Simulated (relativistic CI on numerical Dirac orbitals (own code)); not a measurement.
Radial Dirac CI calculation of At80+.

Command:

```sh
python run_levels.py task.json out
```

Input:

```
atom At  Z=85  charge=80  electrons=5
nucleus A=210  rms_radius_fm=5.5391
hamiltonian dirac-coulomb  breit=on  qed=on  c_scale=1
orbitals kli  potential=per-configuration
slater_scale 1.2
correlation none
mixing on
grid step=0.04 r_max=2
scf mixing=0.4 start=green max_iterations=150 tolerance=1e-10 node_fill=0.05
configurations
  [He] 2s2 2p
  [He] 2s 2p2
  [He] 2p3
end
```

Output:

```
SCF 1: [He] 2s2 2p
 iter      energy (Ha)   residual   last orbital (Ha)
    1    -10901.388041   2.19e+00   -917.90441
    2    -10903.035006   1.31e+00   -893.08353
    3    -10903.969047   9.15e-03   -856.72475
    4    -10903.968625   3.29e-03   -856.77403
    5    -10903.968740   2.65e-05   -856.72762
    6    -10903.968742   1.62e-06   -856.72767
    7    -10903.968742   7.26e-09   -856.72766
    8    -10903.968742   5.49e-10   -856.72766
    9    -10903.968742   2.57e-12   -856.72766
SCF 2: [He] 2s 2p2
 iter      energy (Ha)   residual   last orbital (Ha)
    1    -10820.038947   2.26e+00   -917.90441
    2    -10821.871053   1.35e+00   -892.31266
    3    -10822.905301   1.08e-02   -854.86894
    4    -10822.905060   3.77e-04   -854.92237
    5    -10822.905059   9.00e-06   -854.91081
    6    -10822.905059   3.48e-07   -854.91099
    7    -10822.905059   5.80e-09   -854.91099
    8    -10822.905059   5.97e-11   -854.91099
SCF 3: [He] 2p3
 iter      energy (Ha)   residual   last orbital (Ha)
    1    -10736.027008   2.33e+00   -917.90441
    2    -10738.099201   1.39e+00   -891.54534
    3    -10739.254669   1.16e-02   -853.06735
    4    -10739.254701   4.76e-04   -853.11800
    5    -10739.254702   8.00e-06   -853.10350
    6    -10739.254702   2.55e-07   -853.10366
    7    -10739.254702   5.01e-09   -853.10365
    8    -10739.254702   6.73e-11   -853.10365
orbital energies (Ha): 1s -3907.0474  2s -973.3852  2p1/2 -961.9453  2p3/2 -856.7277
configuration averages (Ha): Dirac-Coulomb, Breit, QED
  2s2 2p                      -10903.968742   12.625570   17.474834
  2s 2p2                      -10822.905059   12.739687   16.404964
  2p3                         -10739.254702   13.052108   15.333611
levels: no., configuration, term, J, E (cm-1), weight
   1 2s2 2p                 2P*  1/2              0.0  1.00
   2 2s 2p2                 4P   1/2        2857350.9  0.48
   3 2s2 2p                 2P*  3/2       22486558.3  0.99
   4 2s 2p2                 4P   3/2       24392232.1  0.89
   5 2s 2p2                 2D   5/2       24840878.3  0.64
   6 2s 2p2                 2P   1/2       25708420.1  0.68
   7 2s 2p2                 2D   3/2       25730419.2  0.61
   8 2p3                    2P*  3/2       28568612.0  0.48
   9 2s 2p2                 4P   5/2       47085993.8  0.64
  10 2s 2p2                 2S   1/2       48355199.0  0.68
  11 2s 2p2                 2P   3/2       48383442.3  0.58
  12 2p3                    4S*  3/2       50475193.0  0.55
  13 2p3                    2D*  5/2       50720164.2  1.00
  14 2p3                    2P*  1/2       51391091.9  1.00
lowest total energy -10942.514138 Ha
end: converged
```

Against the reference input this run has: SCF tolerance 1e-10, grid step 0.04, Slater scale 1.2. The reference run ends at -10942.482833 Ha with Breit and QED terms.

Run time about 0.034 s of CPU on one thread of Neoverse-V1 (shared host).
